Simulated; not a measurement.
Exchange energies: the exact (Fock) value of the Kohn-Sham orbitals and density-functional approximations, as 100 (|E| - |E exact|)/|E exact|, negative where the magnitude is too small. Species: He [He]; Rb4+ [Ar] 3d10 4s2 4p3; Am+ [Rn] 5f7 7s1; Zn [Ar] 3d10 4s2; Ra+ [Rn] 7s1. Calculated with a radial shooting solver on a logarithmic mesh with Libxc functionals: non-relativistic Kohn-Sham, LDA (Slater exchange, Perdew-Wang correlation), spin-polarised, spherical densities, point nucleus. Every spin shell is full or empty, so the densities are truly spherical. Functionals are evaluated on that one density, not self-consistently.

functional              He      Rb4+       Am+        Zn       Ra+
exact (hartree)  -0.997931  -96.4189  -454.573  -69.3717  -401.122
LDA                 -13.65     -5.50     -3.51     -5.59     -3.68
B88                  +0.29     +0.08     +0.07     +0.47     +0.02
PBEsol               -5.37     -2.50     -1.67     -2.30     -1.77
RPBE                 +0.90     -0.14     -0.22     +0.28     -0.27
PW86                 +1.09     +0.03     -0.44     +0.57     -0.46
OPTX                 +0.31     +0.94     +2.10     +1.06     +1.96
SOGGA                -5.58     -2.51     -1.67     -2.32     -1.77
B86b                 +0.13     +0.08     0.00     +0.50     -0.04
EV93                 +5.31     +0.02     -0.55     +0.58     -0.58
APBE                 +0.80     +0.43     +0.22     +0.89     +0.19
TPSS                 +0.64     -0.11     -0.46     +0.36     -0.49
r2SCAN               +0.66     -0.02     -0.22     +0.27     -0.24
MS2                  +0.88     -0.43     -0.67     -0.02     -0.71
Tao-Mo               +0.88     -0.67     -0.82     -0.22     -0.87
MVS                  +0.72     +0.04     +0.04     +0.25     +0.02

Timing: 5 timed runs behind this took 0.08 to 0.36 s of wall time each (median 0.2 s), on one thread (processor not recorded).
